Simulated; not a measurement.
## Abstraction of Br: C3H5Br + CHI2 → C3H5 + CHBrI2

Species: C3H5Br (allyl bromide) `C=CCBr`, singlet; CHI2 `I[CH]I`, doublet; C3H5 `[CH2]C=C`, doublet; CHBrI2 (bromodiiodomethane) `BrC(I)I`, singlet. A radical takes Br: the energy is the difference in strength between two C–Br bonds in different surroundings.

Shapes, held fixed at every level: PBE0-D4/def2-TZVP. Flexible molecules stand in one conformer, not always the lowest. Programs: an electronic-structure code. The zero-point and thermal change to 298 K, harmonic and unscaled (PBE0-D4/def2-TZVP), is -3.4 kJ/mol.

Estimate ΔH(298 K) of this reaction.

B2PLYP/def2-TZVPP gives ΔH(298 K) = -8.9 kJ/mol; the levels span -19.8 to -8.9. The median of the levels is -13.0. No measured value is set beside it here. Spin contamination: C3H5 (⟨S²⟩ up to 0.95). Open shells run unrestricted unless RO is named. For atoms past krypton def2 sets carry core potentials with scalar relativity. Relativity is left out for Br unless named. Correlated rows may include outer-core shells of Br, I, which these sets cover unevenly. Core time is wall time times threads, on shared x86 and Arm servers, and rough.

```
               level                    kind  ΔH(298 K) (kJ/mol) core time (sum over the molecules)
         HF/def2-SVP            Hartree–Fock               -19.8                                  –
       HF/def2-TZVPP            Hartree–Fock               -14.4                                  –
    SPW92/def2-TZVPP                     LDA                -9.0                               23 s
r2SCAN-D4/def2-TZVPP                meta-GGA               -15.7                               79 s
  wB97M-V/def2-TZVPP  range-separated hybrid               -13.0                              3 min
  wB97X-V/def2-TZVPP  range-separated hybrid                -9.5                            2.1 min
   B2PLYP/def2-TZVPP           double hybrid                -8.9                               90 s
```

Run times: 32 timed runs behind this (inputs of 4 to 9 atoms) took 0.75 s to 4.8 min of wall time each (median 8.5 s), on 2 to 4 threads of Intel Xeon Platinum 8488C (where recorded). Of these: r2SCAN-D4/def2-TZVPP single point (4 runs), 2.1 to 8 s each; wB97X-V/def2-TZVPP single point (4 runs), 3.6 to 12 s each; wB97M-V/def2-TZVPP single point (4 runs), 5 to 19 s each; PBE0-D4/def2-TZVP vibrational analysis (4 runs), 61 s to 2.7 min each. Each time covers all that its run computed. Some hosts were shared with other jobs. The program was a development build.
